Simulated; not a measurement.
Input:

Input:
```yaml
crystal:
  periodic: [false, false, false]
  atoms:
    - {symbol: Br, position_ang: [0.67639209, -0.00516539, 0.03207899]}
    - {symbol: H, position_ang: [-0.66666002, 0.01749242, -0.00911968]}
basis:
  gaussian:
    orbitals: def2-TZVP
hamiltonian:
  xc: b3lyp
  dispersion: d3bj
magnetization: {spin_polarized: true, initial_magnetization: 2}
relax: {f_tol: 0.002, max_steps: 150}
```

Q: Which total energy does the run end on?

A: -2574.64366 Eh (B3LYP-D3(BJ)/def2-TZVP). This is the triplet, not the singlet ground state of HBr: the bond breaks during the relaxation, and the run ends on barely interacting H and Br atoms. The basis has 54 functions.
